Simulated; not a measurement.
CH4FNOSi, SMILES `N=C(F)O[SiH3]`. Total charge 0; spin multiplicity 1.

```csv
atom,x (Å),y (Å),z (Å)
N1,0.596,0.653,-1.680
C2,-0.297,-0.158,-1.352
F3,-1.030,-0.725,-2.289
O4,-0.701,-0.611,-0.171
Si5,-0.045,-0.138,1.296
H6,1.103,1.033,-0.888
H7,-0.210,1.327,1.455
H8,-0.811,-0.892,2.306
H9,1.396,-0.487,1.323
```

(1) What are the harmonic wavenumbers in cm⁻¹ at PBE0-D4/def2-TZVP (finite differences of forces, unscaled)? (An estimate is asked.)

(2) Is this a minimum?

(3) Give the ideal-gas thermochemistry at 298.15 K and 1 bar (rigid rotor, harmonic oscillator; point group Cs, symmetry number 1).

(4) And at 400, 500, 600, 800 and 1000 K?

(5) Rotational constants (cm⁻¹)?

Answers

(1) Computed: 51, 116, 158, 469, 589, 700, 718, 751, 790, 826, 943, 946, 959, 1025, 1123, 1363, 1791, 2245, 2251, 2292, 3565.

(2) Yes, all 21 modes are real.

(3) Zero-point energy 141.6 kJ/mol; H(298) − E = 160.0 kJ/mol; entropy 331.7 J/(mol·K), of which translation 165.4, rotation 109.8, vibration 56.5; G(298) − E = 61.1 kJ/mol. Modes under 100 cm⁻¹ are hindered rotations or soft bends, so the harmonic entropy is rough.

(4) 
| T (K) | H − E (kJ/mol) | S (J/mol/K) | G − E (kJ/mol) |
| --- | --- | --- | --- |
| 400 | 170.4 | 361.5 | 25.8 |
| 500 | 182.4 | 388.2 | -11.7 |
| 600 | 195.8 | 412.5 | -51.7 |
| 800 | 225.7 | 455.4 | -138.7 |
| 1000 | 258.6 | 492.1 | -233.5 |

(5) 0.3344, 0.08314, 0.06818.

Wall times of runs on this molecule (9 atoms): PBE0-D4/def2-TZVP relaxation, 96 s; PBE0-D4/def2-TZVP vibrational analysis, 3.4 min. They ran on 2 threads of Intel Xeon Platinum 8488C. The hosts were shared with other jobs. The program was a development build.
